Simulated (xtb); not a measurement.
The xtb input:
```
$ xtb mol.xyz --gfn 1 --opt --json

# file mol.xyz
8

C     -2.46038882    -0.39203006    -0.14509407
C     -1.02965368    -0.97469074    -0.44677760
I      0.62288243     0.26498768     0.10500720
H     -2.50732705    -0.09646552     0.80286553
H     -3.25774025    -0.93572869    -0.44065698
H     -2.51042311     0.61979751    -0.73761244
H     -0.92240366    -1.94820620     0.23830632
H     -0.94862940    -1.29396346    -1.49210319
```

Question: What does this run give for the total energy at the end of the optimisation, HOMO-LUMO gap?

Answer: 
| Property | Result |
|---|---|
| total energy at the end of the optimisation | -10.8683 Eh |
| HOMO-LUMO gap | 4.56 eV |
